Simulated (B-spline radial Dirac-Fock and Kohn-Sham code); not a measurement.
## Ta⁴⁺: photoemission with 219 eV photons

System: tantalum as Ta⁴⁺, 1s2 2s2 2p6 3s2 3p6 3d10 4s2 4p6 4d10 4f14 5s2 5p6 5d1.

These are calculated numbers from a radial atomic solver; the model is independent-particle photoionisation in a Dirac-Hartree-Slater potential with a Latter tail, all multipoles, thresholds from Dirac-Fock ΔSCF. The asymmetry parameter β is from the dipole term alone. Kinetic energies are from the vacuum level. Open shells are spread statistically over j, without multiplet splitting.

```
  subshell  electrons  binding (eV)  kinetic (eV)  σ (kb)      β
N6 (4f5/2)          6         76.67         142.3    2660   0.36
N7 (4f7/2)          8         74.79         144.2    3580   0.37
   O1 (5s)          2         126.9         92.06    64.5   1.71
O2 (5p1/2)          2         94.39         124.6    40.5  -0.05
O3 (5p3/2)          4         85.14         133.9     124   0.09
O4 (5d3/2)        0.4         47.13         171.9    3.03  -0.71
O5 (5d5/2)        0.6         46.38         172.6    5.06  -0.59
```

Branching ratios of the spin-orbit partners (statistical value in brackets): 4f 1.34 (1.33), 5p 3.06 (2.00), 5d 1.67 (1.50).

Run: 3.8 s of CPU time on 1 thread of Intel(R) Xeon(R) 6975P-C (shared host), peak memory 0.42 GiB.
